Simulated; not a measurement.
Reactions of CH₄AlI, SMILES `[CH3][AlH][I]`.

Computed with an electronic-structure code on PBE0-D4/def2-TZVP structures; ΔE is electronic, products minus reactants. CBS: MP2 limit from def2 TZ/QZ plus the TZ coupled-cluster correction, frozen cores. This one scheme is used for every species. Elements past krypton have def2 core potentials. For Cd, I outer-core shells are correlated without core-valence functions, which leaves a few kJ/mol of doubt a bond. One conformer a species, not always the lowest.

Q: Order these by ΔE at CCSD(T)/CBS, lowest first. (An estimate is asked.)
A. `[CH3][AlH][I]` + `[SH][Cd][Cl]` → `C[S][Cd][Cl]` + `[AlH2][I]`
B. `[CH3][AlH][I]` + `ClC1=CCOC1` → `[CH3][Al]([Cl])[I]` + `C1=CCOC1`
C. `[CH3][AlH][I]` + `C1[SiH2]C[SiH2]1` → `C[SiH]1C[SiH2]C1` + `[AlH2][I]`
D. `[CH3][AlH][I]` + `[SiH3]N[SiH3]` → `[CH3][AlH][N]([SiH3])[SiH3]` + HI
E. `[CH3][AlH][I]` + H₂O → `[CH3][AlH][OH]` + HI
F. `[CH3][AlH][I]` + `C[SiH3]` → `[CH3][AlH][SiH2]C` + HI
G. `[CH3][AlH][I]` + `[SiH3]OCI` → `[CH3][AlH][O][SiH3]` + `ICI`

A: B (-226.8 kJ/mol), G (-33.2 kJ/mol), C (+3.1 kJ/mol), E (+24.4 kJ/mol), D (+54.3 kJ/mol), A (+74.6 kJ/mol), F (+170.4 kJ/mol).

Largest T1 diagnostic: 0.013, for `[SH][Cd][Cl]`.

Wall times of runs on species here: PBE0-D4/def2-TZVP vibrational analysis (15 runs), 0.8 s to 3.6 min each. They ran on 2 to 4 threads of AMD EPYC 9R14 or Arm Neoverse V2 (where recorded). Some shared hosts; development build.
